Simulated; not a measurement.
Frontier orbitals of C2H8BGaGe (`B/C=[C](/[GaH2])[GeH3]`).

| atom | x (Å) | y (Å) | z (Å) |
| --- | --- | --- | --- |
| B1 | 0.023 | -1.837 | 1.294 |
| C2 | -0.176 | -0.309 | 1.206 |
| C3 | -0.091 | 0.408 | 0.060 |
| Ga4 | -0.145 | 2.377 | 0.243 |
| Ge5 | 0.155 | -0.422 | -1.703 |
| H6 | 0.165 | -2.382 | 2.349 |
| H7 | 0.064 | -2.494 | 0.293 |
| H8 | -0.334 | 0.247 | 2.135 |
| H9 | 0.307 | 3.322 | -0.925 |
| H10 | -0.625 | 2.924 | 1.636 |
| H11 | -0.904 | -1.500 | -1.981 |
| H12 | 0.001 | 0.695 | -2.753 |
| H13 | 1.560 | -1.029 | -1.853 |

Total charge 0; spin multiplicity 1. Correlated methods include outer-core shells of Ga, Ge, which these sets cover unevenly. Scalar relativity is left out up to krypton. The geometry is a stationary point of PBE0-D4/def2-TZVP. Basis def2-TZVPP.

```tsv
functional	HOMO (eV)	LUMO (eV)	gap (eV)
PBE	-6.28	-3.83	2.45
BLYP	-6.17	-3.68	2.49
PBE0	-7.41	-2.93	4.48
r2SCANh	-6.91	-3.32	3.59
r2SCAN0	-7.55	-2.84	4.71
ωB97X-V	-9.65	-0.86	8.79
ωB97M-V	-9.51	-1.02	8.49
```

A quarter of exact exchange (PBE0) shifts PBE's HOMO by −1.12 eV and its LUMO by +0.90 eV; full exchange at long range (ωB97M-V) shifts them by −3.23 and +2.81 eV. The gap opens from 2.45 to 8.49 eV, since occupied levels lose self-interaction and empty ones feel all the electrons.

Wall-clock times of runs on this molecule (13 atoms): PBE0-D4/def2-TZVPP single point, 3.3 s; B97M-V/def2-TZVPP single point, 7 s; wB97X-V/def2-TZVPP single point, 7.5 s; wB97M-V/def2-TZVPP single point, 12 s; PBE0-D4/def2-TZVP relaxation, 2 min; PBE0-D4/def2-TZVP vibrational analysis, 3.2 min. They ran on 4 threads of Intel Xeon 6975P-C. The hosts were shared with other jobs. The program was a development build.
